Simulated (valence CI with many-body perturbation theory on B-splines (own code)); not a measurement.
Values are calculated unless marked as measured or tabulated.
**Run record, Lr62+**

Method: valence CI with perturbative core correlation (CI+MBPT): five valence electrons over a frozen Dirac-Fock core [Kr], radial functions for each j: 7 s, 7 p, 8 d, 6 f, 4 g, 1 h, with the one-electron correlation potential Σ1 (screened to all orders), the two-electron term Σ2, the three-electron term Σ3, Breit, model QED; selected single and double excitations, second order for the rest (own B-spline code, finite nucleus).

Command, and the settings that its task file holds:

```sh
python run_cv.py task.json out
```

```
atom Lr  Z=103  mass_number=266  rms_radius_fm=5.9465
core [Kr]
valence 4d5
avg = 1
basis = M
breit = 1
cap = 40000
capref = 1200
cscale = 1
de = 0.0
dress = 0
eps = 2e-08
h = 0.27
hh = 1
l2 = 3
lcore = 6
maxit = 60
n2 = 5
natural = 1
nlev = 45
nno = [4, 4, 5, 4, 3, 1]
nroot = 26
nsp = [3, 3, 3, 2, 1, 0]
pt2 = 1
qed = 1
rpa = 1
s1 = 1
s2 = 1
s3 = 1
screen = 1
tol = 2e-05
```

Question: Roughly how long does this run take on one core of Arm Neoverse V1, and how much memory?

Answer: 3.5 min on 1 thread of Arm Neoverse V1, with other jobs on the host, peak memory 1.3 GiB.

Log. The first blocks belong to the next ion, which gives the ionisation energy. Fields: 2J, parity (1 odd), roots, reference size, generating configurations, candidates as configurations/state functions, variational space P, stored matrix elements, Davidson steps; e2 is the range of second-order energies in hartree. The first line gives the box (bohr), its intervals, the orbitals and the steps of their self-consistent field. Window is the range of levels sought, series limit the energy at which the first omitted orbital would enter, core excitation an estimate of the first excitation out of the core, left out the lowest levels not solved, and shifts from estimates the range by which levels moved from their first estimate, all in cm⁻¹.

```
rmax 2.4 intervals 56 orbitals 59 references ['4d5', '4d4 4f', '4d3 4f2', '4d4 5s', '4d2 4f3'] scf 4 t 1.3
2J=0 par=0 roots 2 ref 26 generators 4 cand 4063/7974 P 1360/2534 nnz 1.2e+06 it 5
2J=0 par=0 roots 2 ref 26 generators 8 cand 6621/16665 P 1910/3825 nnz 2.4e+06 it 4
   second order: generators 11 cand 9061/23215 e2 -0.00003 -0.00001
reference levels 1532, estimated 35, window 1790096 1/cm; series limit 20586702, core excitation 2237620
2J=5 par=0 roots 7 ref 183 generators 9 cand 12997/429587 P 586/7976 nnz 1.4e+07 it 5
2J=5 par=0 roots 7 ref 183 generators 13 cand 12604/424293 P 1869/25964 nnz 1.3e+08 it 6
   second order: generators 15 cand 13679/486325 e2 -0.00064 -0.00028
2J=7 par=0 roots 6 ref 192 generators 9 cand 12976/478214 P 458/7985 nnz 1.5e+07 it 4
2J=7 par=0 roots 6 ref 192 generators 11 cand 12678/472920 P 1479/24503 nnz 1.2e+08 it 6
   second order: generators 12 cand 11657/456402 e2 -0.00113 -0.00064
2J=3 par=0 roots 6 ref 141 generators 9 cand 11309/290562 P 645/7991 nnz 1.4e+07 it 5
2J=3 par=0 roots 6 ref 141 generators 11 cand 12515/319582 P 2146/25564 nnz 1.2e+08 it 7
   second order: generators 14 cand 13358/359761 e2 -0.00036 -0.00025
2J=11 par=0 roots 3 ref 150 generators 6 cand 11015/384010 P 615/8000 nnz 1.5e+07 it 4
2J=11 par=0 roots 3 ref 150 generators 10 cand 12244/418422 P 1934/25118 nnz 1.2e+08 it 5
   second order: generators 12 cand 10925/401304 e2 -0.00035 -0.00029
2J=9 par=0 roots 5 ref 181 generators 9 cand 12867/472676 P 496/7973 nnz 1.5e+07 it 5
2J=9 par=0 roots 5 ref 181 generators 10 cand 12542/467380 P 1572/24432 nnz 1.2e+08 it 8
   second order: generators 13 cand 13824/551603 e2 -0.00092 -0.00055
2J=1 par=0 roots 4 ref 77 generators 8 cand 11048/155504 P 1169/7996 nnz 1.3e+07 it 5
2J=1 par=0 roots 4 ref 77 generators 12 cand 11852/168828 P 2871/20977 nnz 6.3e+07 it 5
   second order: generators 13 cand 11722/181692 e2 -0.00011 -0.00007
2J=13 par=0 roots 1 ref 112 generators 2 cand 7169/242213 P 673/7996 nnz 1.8e+07 it 4
2J=13 par=0 roots 1 ref 112 generators 5 cand 10784/335106 P 1623/19529 nnz 8.5e+07 it 5
   second order: generators 5 cand 9834/323573 e2 -0.00013 -0.00013
left out: unestimated 2610034, estimated 2435521, shifts from estimates -539 to 142
operators 3.3
```

The Davidson iterations converged.

No measured spectrum was set against this ion. As an estimate, large intervals hold to a few tenths of a per cent, small ones and those within an open d or f shell to about a per cent. The list stops below the first excitations out of the core. Only levels of the ground parity were solved; by the run's estimate the other parity begins above the list, which can be wrong where configurations are misplaced.

```yaml
Valence_energy: -814.2174 hartree
Ionisation_energy: "4167.2 eV (NIST: 4165 ± 15 eV (theoretical))"
Reference_configurations_for_the_orbitals: 4d5, 4d4 4f, 4d3 4f2, 4d4 5s, 4d2 4f3
Radial_orbitals: 59
Box_radius: 2.37 bohr
Largest_variational_space: 25964
Lowest_levels: (4d3/2^4 4d5/2) J=5/2 0, (4d3/2^3 4d5/2^2) J=5/2 [a] 759570, (4d3/2^3 4d5/2^2) J=7/2 [a] 815390, (4d3/2^3 4d5/2^2) J=3/2 [a] 825050, (4d3/2^3 4d5/2^2) J=11/2 826430, (4d3/2^3 4d5/2^2) J=9/2 852820, (4d3/2^3 4d5/2^2) J=5/2 [b] 872940, (4d3/2^3 4d5/2^2) J=7/2 [b] 892050, (4d3/2^3 4d5/2^2) J=1/2 897980, (4d3/2^3 4d5/2^2) J=3/2 [b] 988720, (4d3/2^2 4d5/2^3) J=5/2 [a] 1567600, (4d3/2^2 4d5/2^3) J=7/2 [a] 1614700, (4d3/2^2 4d5/2^3) J=11/2 1620500, (4d3/2^2 4d5/2^3) J=9/2 [a] 1628300 cm⁻¹
```

Levels are named by their leading jj configuration (3d3/2^4 stands for four electrons in 3d with j = 3/2), which in mixed levels can hold well under half, so a name can repeat and another be missing. Letters in brackets count levels of one name in rising energy.
